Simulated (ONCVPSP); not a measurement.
# Pseudopotential generation for ytterbium: ONCV, PBE, scalar-relativistic.

- Element: Yb (Z = 70)
- Generator: ONCVPSP 4.0.1
- Type: optimised norm-conserving Vanderbilt (ONCV)
- Functional: PBE
- Relativity: scalar-relativistic
- Frozen core: [Kr]
- Valence charge: 34
- Reference configuration: 4d10 4f14 5s2 5p6 6s2
- Partial waves: 5s+6s: rc 1.90 bohr, ncon 3, nbas 8, qcut 7.7 1/bohr, 2 projectors; 5p: rc 1.65 bohr, ncon 4, nbas 8, qcut 4.1 1/bohr, 2 projectors, debl 0.9 Ha; 4d: rc 0.85 bohr, ncon 5, nbas 10, qcut 14.7 1/bohr, 1 projector; 4f: rc 0.90 bohr, ncon 3, nbas 7, qcut 19.7 1/bohr, 2 projectors, debl 2.3 Ha
- Local potential: polynomial inside 0.85 bohr (lpopt 5, dvloc0 0 Ha)
- Core correction: Teter function, fcfact 2.75, rcfact 1.05

(1) Is a potential produced?

Results:

(1) No. ONCVPSP 4.0.1 stopped with "sratom123: lschfb convergence ERROR n,l,iter= 4 3 2": the all-electron bound-state solver failed for one shell.

Run time: the ONCVPSP run behind this lasted 0.02 s of wall time on one thread (processor not recorded).
